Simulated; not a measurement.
`C[SiH2][O][ZnH]` + `S[CH2][ZnH]` → `CS[CH2][ZnH]` + `[SiH3][O][ZnH]` at 500 K and 1 bar (substitution at a C–Si bond).

Calculated with an electronic-structure code (gas phase, PBE0-D4/def2-TZVP geometries, no zero-point term in ΔE). CBS: MP2 limit from def2 TZ/QZ plus the TZ coupled-cluster correction, frozen cores. Scalar relativity is left out up to krypton. One conformer a species, not always the lowest.

```
          species  CCSD(T)/CBS energy (Eh)  H − E (kJ/mol)  S (J/(mol·K))
`C[SiH2][O][ZnH]`              -2184.36423           215.3          425.3
    `S[CH2][ZnH]`              -2216.58625           144.6          356.9
   `CS[CH2][ZnH]`              -2255.84623           230.9          406.1
 `[SiH3][O][ZnH]`              -2145.08513           128.8          378.8
```

H − E and S are ideal-gas, rigid-rotor, harmonic terms from PBE0-D4/def2-TZVP, for one conformer and one mirror image of each species. 1 Eh = 2625.50 kJ/mol, R = 8.31446 J/(mol·K).

**Question.** By hand: ΔE, ΔH, ΔS and ΔG.

**Answer.** ΔE = (-2255.84623) + (-2145.08513) − (-2184.36423) − (-2216.58625) = 0.01912 Eh = 50.2 kJ/mol. Δ(H − E) = 230.9 + 128.8 − 215.3 − 144.6 = -0.2, so ΔH = 50.0 kJ/mol. ΔS = 406.1 + 378.8 − 425.3 − 356.9 = 2.7 J/(mol·K). ΔG = 50.0 − 500 × (2.7)/1000 = 48.6 kJ/mol.

**Question.** By hand: the equilibrium constant, and the temperature at which ΔG would vanish if ΔH and ΔS stayed fixed.

**Answer.** log₁₀ K = −ΔG/(RT ln 10) = -5.1. ΔG = 0 at ΔH/ΔS = 18519 K, far beyond where these terms or the molecules hold.

The number of gas molecules stays the same, so ΔS is small and ΔH decides. A doubt of 5 kJ/mol in ΔE shifts log₁₀ K by 0.5 here. Other conformers and mirror images would add mixing entropy, several J/(mol·K) or more a flexible species. Modes under 60 cm⁻¹, often nearly free rotors, make the harmonic entropy too high. These are equilibria of isolated gas molecules and say nothing of rates. Largest T1 diagnostic: 0.016 (customary marks: 0.02 for closed shells, 0.045 for open ones).

Wall times of runs on species here (7 to 10 atoms): PBE0-D4/def2-TZVP relaxation (4 runs), 20 to 55 s each on 2 to 4 threads, plus one NVIDIA H100 GPU for one of the runs; PBE0-D4/def2-TZVP vibrational analysis (4 runs), 38 s to 2.3 min each on 2 to 4 threads, plus one NVIDIA H100 GPU for one of the runs. They ran on various AMD EPYC and Arm Neoverse processors (where recorded). Some hosts and some GPUs were shared, so the times are rough. The program was a development build.
